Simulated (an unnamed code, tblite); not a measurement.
Forces on cis-Ni(SCN)2(PH3)2 (C2H6N2NiP2S2) at its PBE-D4/def2-SVP geometry. The state is a singlet with charge 0.

The xTB rows come from tblite.

GFN2-xTB (tblite), largest force 3.44 eV/Å:

```xyz
15
positions Å, forces eV/Å
Ni    0.028    0.337    0.227    0.017    0.195    0.131
S     0.245    2.541   -0.269   -0.769   -0.029   -0.144
C    -1.424    2.435   -0.502   -2.447   -0.437   -0.326
N    -2.589    2.345   -0.693    3.393    0.237    0.526
S     0.032    0.718    2.465    0.746   -0.231   -0.033
C     1.654    0.273    2.323    2.349   -0.743   -0.475
N     2.783   -0.070    2.219   -3.294    0.962    0.290
P    -0.492   -1.671    0.782   -0.268   -0.728    0.522
H    -0.605   -2.716   -0.200    0.022    0.427    0.659
H    -1.750   -1.856    1.433    0.822   -0.084   -0.327
H     0.376   -2.320    1.713   -0.674    0.227   -0.559
P     0.353    0.046   -1.875    0.221    0.181   -0.888
H    -0.506    0.767   -2.759    0.648   -0.511    0.368
H     0.265   -1.258   -2.475    0.081    0.768    0.145
H     1.630    0.429   -2.390   -0.850   -0.235    0.111
```

r2SCAN-D4/def2-TZVP (unnamed code), largest force 1.74 eV/Å:

```
Ni 0.014 0.156 0.105
S -0.601 -0.251 -0.133
C -1.143 0.021 -0.255
N 1.711 0.078 0.303
S 0.555 -0.284 -0.229
C 1.117 -0.360 0.024
N -1.664 0.505 0.094
P -0.151 -0.580 0.212
H 0.041 0.332 0.276
H 0.376 0.111 -0.199
H -0.239 0.234 -0.287
P 0.099 -0.037 -0.625
H 0.240 -0.206 0.305
H 0.020 0.381 0.204
H -0.375 -0.098 0.207
```

PBE0-D4/def2-TZVP (unnamed code), largest force 2.54 eV/Å:

```
Ni 0.039 0.458 0.308
S -0.560 -0.366 -0.133
C -1.976 0.021 -0.416
N 2.495 0.111 0.432
S 0.501 -0.321 -0.332
C 1.929 -0.603 0.020
N -2.427 0.726 0.138
P -0.187 -0.834 0.336
H 0.044 0.350 0.298
H 0.406 0.145 -0.230
H -0.249 0.265 -0.326
P 0.115 -0.021 -0.908
H 0.251 -0.231 0.348
H 0.021 0.409 0.212
H -0.403 -0.110 0.252
```

Wall times with 15 atoms in the input: r2SCAN-D4/def2-TZVP single point in the unnamed code, 21 s on 4 threads; PBE0-D4/def2-TZVP single point in the unnamed code, 36 s on 4 threads. They ran on Intel Xeon Platinum 8259CL. Each time covers all that its run computed. The hosts were shared with other jobs. The unnamed code was a development build.
